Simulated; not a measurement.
`C[CH](F)[InH][F]` + `SS` → `CC(F)SS` + `[F][InH2]`  (substitution at a C–In bond)

Computed with an electronic-structure code on PBE0-D4/def2-TZVP structures; ΔE is electronic, products minus reactants. CCSD(T)/CBS adds triple-zeta CCSD(T) − MP2 to the extrapolated MP2 energy (def2 sets, frozen cores). This one scheme is used for every species. Functionals use def2-TZVPP. def2 core potentials past Kr. For In outer-core shells are correlated without core-valence functions, which leaves a few kJ/mol of doubt a bond. One conformer a species, not always the lowest.

```tsv
level	ΔE (kJ/mol)
BLYP	-3.3
SCS-MP2/def2-QZVPP	-11.5
```

Task: What does CCSD(T)/CBS give? (An estimate is asked.)

Result: Computed: -10.7 kJ/mol. The listed levels differ from it by 7.4, -0.8 kJ/mol.

Largest T1 diagnostic among the species: 0.016.

From PBE to PBE0 (25 % exact exchange), in def2-TZVPP and without D4, ΔE moves by −3.1 kJ/mol. The D4 term adds −6.0 kJ/mol with B3LYP and −3.3 kJ/mol with PBE0; it sums over pairs of atoms, weighted by their polarisabilities, and B3LYP, whose exchange is more repulsive, gets the larger term. Leaving LDA and LC-ωPBE aside and taking each functional with its dispersion term where it has one, the values, not all of them listed here, spread over 14.6 kJ/mol, from B97M-V to B2PLYP. LDA lies −13.9 kJ/mol from PBE without D4.

CCSD(T)/CBS has its own doubt, a few kJ/mol and more with outer-core shells, so smaller differences from it don't rank the levels.

B3LYP here is the variant with VWN-RPA as its local correlation; programs differ in this.

Wall-clock times of runs on species here (4 to 10 atoms): PBE0-D4/def2-TZVPP single point (4 runs), 0.65 to 2.7 s each; CCSD(T)/def2-TZVPP single point (4 runs), 2.1 s to 1.7 min each. They ran on 2 to 4 threads of various AMD EPYC and Arm Neoverse processors (where recorded). Some hosts were shared, so the times are rough. The program was a development build.
